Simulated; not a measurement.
A set of 12 reactions (redistribution), with CCSD(T)/CBS values in kJ/mol:

```json
{"reaction": "`BC(F)[SiH2][SiH3]` + `NC[SeH]` → `BC(F)[SiH3]` + `NC([SiH3])[SeH]`", "ΔE": "12.7"}
{"reaction": "`C[Si](C)(C)N` + `FBOCS` → `C[Si](C)(N)S` + `CCOBF`", "ΔE": "-88.1"}
{"reaction": "`N#[C][Ge]([F])([F])[F]` + `C#C[SiH](F)OC` → `C#[C][Ge]([F])([F])[F]` + `CO[SiH](F)C#N`", "ΔE": "-23.6"}
{"reaction": "`[Cl][Sn][Cl]` + `C[O][SnH]([OH])[OH]` → `[OH][Sn][Cl]` + `C[O][SnH]([OH])[Cl]`", "ΔE": "0.6"}
{"reaction": "`[SiH3][O][GaH2]` + `BN(C)[SiH2]F` → `BN([SiH3])[SiH2]F` + `C[O][GaH2]`", "ΔE": "86.1"}
{"reaction": "`N#[C][Ge]([F])([F])[F]` + `[CH3][GeH]([NH2])[Cl]` → `N#[C][Ge]([F])([F])[Cl]` + `[CH3][GeH]([NH2])[F]`", "ΔE": "-0.6"}
{"reaction": "`CC[SiH](F)[AlH2]` + `F[CH2][GeH3]` → `FC[SiH](F)[AlH2]` + `C[CH2][GeH3]`", "ΔE": "3.3"}
{"reaction": "`O[SiH](O)F` + `C[SiH](F)N[SiH2]F` → `C[SiH](F)N[SiH](O)O` + `F[SiH2]F`", "ΔE": "9.7"}
{"reaction": "`[CH3][Sn]([F])([F])[Cl]` + `N[SiH]([SiH3])Br` → `[CH3][Sn]([F])([F])[Br]` + `N[SiH]([SiH3])Cl`", "ΔE": "-15.2"}
{"reaction": "`ClBBr` + `N[SiH2]C[SiH2]Cl` → `N[SiH2]CBCl` + `Cl[SiH2]Br`", "ΔE": "-27.3"}
{"reaction": "`NB(O[SiH3])O[SiH3]` + `[OH][Cd][Cl]` → `NB(Cl)O[SiH3]` + `[OH][Cd][O][SiH3]`", "ΔE": "128.6"}
{"reaction": "`OBC(F)Cl` + `[SiH3][SiH2]S` → `OB([SiH3])C(F)Cl` + `[SiH3]S`", "ΔE": "33.3"}
```

Gas-phase electronic energies from the program, PBE0-D4/def2-TZVP geometries. CCSD(T)/CBS is the MP2 limit (def2-TZVPP, def2-QZVPP) plus CCSD(T) − MP2 in def2-TZVPP, frozen cores. This one scheme is used for every species. DFT in def2-TZVPP. def2 core potentials past Kr. For Br, Cd, Ga, Ge, Se, Sn outer-core shells are correlated without core-valence functions, which leaves a few kJ/mol of doubt a bond. Scalar relativity is left out up to krypton. Each species was taken in one conformer, which may not be the lowest.

(1) Give the mean, mean absolute and largest difference (level minus CCSD(T)/CBS, kJ/mol) for: PBE-D4, r2SCAN-D4, ωB97X-V, ωB97M-V, PBE, r2SCAN, PBE0, HF/def2-TZVPP, SCS-MP2/def2-TZVPP, CCSD/def2-TZVPP, SCS-MP2/def2-QZVPP, HF/CBS(def2), MP2/CBS(def2), CCSD/CBS(def2). (Estimate.)

The largest T1 diagnostic in the set is 0.017, for `[OH][Sn][Cl]` (customary mark 0.02).

CCSD(T)/CBS is a level of theory with its own doubt, and the functionals carry their triple-zeta basis error, so these figures describe this set and don't rank the functionals.

Answers

(1) The program gave:
```json
{"level": "PBE-D4", "mean": "0.5", "mean absolute": "3.7", "largest": "12.9"}
{"level": "r2SCAN-D4", "mean": "0.5", "mean absolute": "1.8", "largest": "6.9"}
{"level": "ωB97X-V", "mean": "0.1", "mean absolute": "1.2", "largest": "2.9"}
{"level": "ωB97M-V", "mean": "-0.1", "mean absolute": "1.5", "largest": "2.8"}
{"level": "PBE", "mean": "0.7", "mean absolute": "4.3", "largest": "14.9"}
{"level": "r2SCAN", "mean": "0.5", "mean absolute": "1.9", "largest": "7.1"}
{"level": "PBE0", "mean": "1.6", "mean absolute": "2.7", "largest": "13.2"}
{"level": "HF/def2-TZVPP", "mean": "2.1", "mean absolute": "5.7", "largest": "25.2"}
{"level": "SCS-MP2/def2-TZVPP", "mean": "-0.7", "mean absolute": "2.9", "largest": "-11.5"}
{"level": "CCSD/def2-TZVPP", "mean": "0.7", "mean absolute": "1.5", "largest": "2.8"}
{"level": "SCS-MP2/def2-QZVPP", "mean": "-0.7", "mean absolute": "2.0", "largest": "-7.1"}
{"level": "HF/CBS(def2)", "mean": "2.1", "mean absolute": "5.8", "largest": "25.4"}
{"level": "MP2/CBS(def2)", "mean": "-1.0", "mean absolute": "1.8", "largest": "-6.7"}
{"level": "CCSD/CBS(def2)", "mean": "0.4", "mean absolute": "1.1", "largest": "5.2"}
```

Wall times of runs on species here (3 to 16 atoms): PBE-D4/def2-TZVPP single point (47 runs), 0.55 to 8 s each on 2 to 8 threads, plus one NVIDIA H100 GPU for 3 of the runs; r2SCAN-D4/def2-TZVPP single point (47 runs), 1.1 to 9.6 s each on 2 to 8 threads, plus one NVIDIA H100 GPU for 3 of the runs; B97M-V/def2-TZVPP single point (35 runs), 1.9 to 18 s each on 2 to 8 threads, plus one NVIDIA H100 GPU for one of the runs; CCSD(T)/def2-QZVPP single point (4 runs), 5.5 to 78 s each on 2 to 4 threads, plus one NVIDIA H100 GPU for 2 of the runs; PBE0-D4/def2-TZVP relaxation (47 runs), 2.6 s to 2.1 min each on 2 to 8 threads, plus one NVIDIA H100 GPU for 5 of the runs; CCSD(T)/def2-TZVPP single point (47 runs), 1.7 s to 15 min each on 2 to 8 threads, plus one NVIDIA H100 GPU for 6 of the runs. They ran on various AMD EPYC, Arm Neoverse and Intel Xeon processors (where recorded). Some hosts and some GPUs were shared with other jobs. The program was a development build.
